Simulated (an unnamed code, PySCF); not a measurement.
acetate (C₂H₃O₂), SMILES CC(=O)[O-], charge -1.

Geometry: PBE0-D3(BJ)/def2-SVPD.

Estimates of the vertical detachment energy (IE) of the anion in eV. Rows of orbital energies are one-electron estimates, which approximate functionals can put far too low.

```json
[
 {"level": "−ε(HOMO), −ε(LUMO), r2SCAN/def2-TZVPD (PySCF)", "IE": "-0.16"},
 {"level": "−ε(HOMO), −ε(LUMO), PBE/def2-TZVPD (PySCF)", "IE": "-0.41"},
 {"level": "ΔSCF, ωB97X-V/def2-SVPD (unnamed code), final states of multiplicity 2", "IE": "…"},
 {"level": "ΔSCF, PBE/def2-SVPD (unnamed code), final states of multiplicity 2", "IE": "3.32"}
]
```

Task: Fill in the missing entries. (The exact figures need the calculation; the answer reports its results.)

Result: 
- ΔSCF, ωB97X-V/def2-SVPD (unnamed code), final states of multiplicity 2, IE: 3.70

Task: What vertical singlet–triplet gap does ΔSCF give with ωB97X-V/def2-SVPD (unnamed code) and with PBE/def2-SVPD (unnamed code)? (Estimate from the structure and the level; the computed values follow.)

Result: 5.68 and 4.84 eV (triplet above singlet where positive).
